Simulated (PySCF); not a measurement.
Spinor energies of U⁷¹⁺ (uranium, charge +71)

Start: [Ar] 3d3; 3d3/2 filled at m_j = -1/2, +1/2, +3/2. Calculated with PySCF 2.14 in an even-tempered Gaussian basis (15 s from 26 bohr⁻², ratio 2.8; 13 p from 34 bohr⁻², ratio 2.8; 8 d from 34 bohr⁻², ratio 2.8; 3 f from 110 bohr⁻², ratio 3): generalised Hartree-Fock with the X2C-1e Hamiltonian and a Gaussian nucleus; one run each with spin-orbit coupling (SO) switched off, then screened by Boettger's factors.

```tsv
spinor shell	electrons	ε, spin-free (eV)	ε, screened SO (eV)	weight of nominal j (screened SO)	rms radius, screened SO (bohr)
1s1/2	2	-122046.9	-121959.6	1.000	0.0153
2s1/2	2	-27476.1	-27443.7	1.000	0.0615
2p1/2	2	-23833.2	-26694.9	1.000	0.0515
2p3/2	4	-23833.2	-22798.1	1.000	0.0607
3s1/2	2	-10542.8	-10532.4	1.000	0.152
3p1/2	2	-9485.0	-10240.5	1.000	0.143
3d3/2	3	-8734.3	-8841.9	1.000	0.136
```

**Question.** Where does 3p3/2 lie, and what is the 3p spin-orbit splitting (screened SO)?

**Answer.** At -9202.6 eV, 1037.9 eV above 3p1/2.

| quantity | spin-free | screened SO |
| --- | --- | --- |
| E (hartree) | -22251.92451 | -22345.70795 |
| M_J | 3/2 | 3/2 |
| ⟨J²⟩ | 6.750 | 3.753 |
| ⟨L²⟩ | 12.000 | 7.524 |
| ⟨S²⟩ | 3.750 | 2.139 |

Each row is a mean over spinors that exchange with the open shell spreads.

Breit and QED terms are absent; they matter most for the inner s and p1/2 levels.

Densities and radii are taken from the X2C orbitals without a picture-change correction, which distorts them close to the nucleus.

Without spin-orbit coupling the j labels of p, d and f shells carry no meaning; the spin-free column gives the mean over the occupied spinors of each nl shell, and its ⟨J²⟩ belongs to a mixture of degenerate components.

Run times: of two timed runs behind this, the shorter needed 5.5 s of wall time and the longer 13 s, on one thread of Arm Neoverse V1. The hosts were shared with other jobs, which can slow a run. Work shared with other runs, such as the integrals, isn't counted.
